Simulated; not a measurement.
Reactions of CH$_{6}$BNTe (`BNC[TeH]`).

Calculated with an electronic-structure code (gas phase, PBE0-D4/def2-TZVP geometries, no zero-point term in ΔE). CBS: MP2 limit from def2 TZ/QZ plus the TZ coupled-cluster correction, frozen cores. This one scheme is used for every species. Double bonds are as drawn, so ΔE can hold a change between cis and trans. Functionals use def2-TZVPP. Elements past krypton have def2 core potentials. For Se, Te outer-core shells are correlated without core-valence functions, which leaves a few kJ/mol of doubt a bond. Scalar relativity is left out up to krypton. Each species was taken in one conformer, which may not be the lowest. Close contacts that the SMILES don't draw, and that count in the energies: Te···Al 2.86 Å in `[CH3][AlH][CH2][TeH]`.

| reaction | PBE-D4 (kcal/mol) | HF/CBS(def2) (kcal/mol) | r2SCAN-D4 (kcal/mol) | CCSD/CBS(def2) (kcal/mol) | CCSD(T)/CBS(def2) (kcal/mol) |
| --- | --- | --- | --- | --- | --- |
| `BNC[TeH]` + `[NH2][AlH2]` → `B[NH][AlH2]` + `NC[TeH]` | 9.1 | 5.4 | 8.8 | 7.6 | 8.0 |
| `BNC[TeH]` + `C[SiH](S)Cl` → `BS[SiH](C)Cl` + `NC[TeH]` | 16.0 | 17.1 | 16.2 | 16.3 | 16.1 |
| `BNC[TeH]` + `[CH3][AlH][CH3]` → `[CH3][AlH][CH2][TeH]` + `BNC` | -6.2 | -3.8 | -6.4 | -6.4 | -6.9 |
| `BNC[TeH]` + `C/C=N/C` → `C/C=N\C[TeH]` + `BNC` | 2.4 | 4.7 | 2.6 | 2.4 | 2.0 |
| `BNC[TeH]` + `C#C[SiH2]O` → `BO[SiH2]C#C` + `NC[TeH]` | 7.8 | 1.3 | 6.8 | 5.1 | 5.8 |
| `BNC[TeH]` + `C#CC=C` → `C#C[TeH]` + `BNCC=C` | 5.6 | 1.0 | 5.1 | 2.2 | 2.7 |
| `BNC[TeH]` + H₂ → `BNC` + H₂Te | -11.3 | -20.4 | -12.5 | -13.5 | -11.8 |
| `BNC[TeH]` + `C[SiH3]` → `C[SiH2][TeH]` + `BNC` | -22.9 | -24.5 | -23.5 | -23.5 | -22.9 |
| `BNC[TeH]` + `O[SiH3]` → `[SiH3]OC[TeH]` + `BN` | 4.9 | 5.3 | 4.9 | 6.1 | 6.0 |
| `BNC[TeH]` + `F[SiH2][SeH]` → `B[Se][SiH2]F` + `NC[TeH]` | 18.4 | 18.4 | 18.6 | 17.6 | 17.6 |

Largest T1 diagnostic: 0.014, for `BO[SiH2]C#C`.

Wall times of runs on species here (2 to 13 atoms): PBE-D4/def2-TZVPP single point (25 runs), 0.1 to 17 s each; PBE0-D4/def2-TZVPP single point (25 runs), 0.05 to 21 s each; r2SCAN-D4/def2-TZVPP single point (25 runs), 0.2 to 29 s each; PBE0-D4/def2-TZVP relaxation (25 runs), 0.15 s to 3.1 min each; CCSD(T)/def2-TZVPP single point (25 runs), 0.1 s to 15 min each; PBE0-D4/def2-TZVP vibrational analysis (20 runs), 0.15 s to 2.8 min each. They ran on 2 to 4 threads of various AMD EPYC, Arm Neoverse and Intel Xeon processors (where recorded). Some hosts were shared, and the program was a development build.
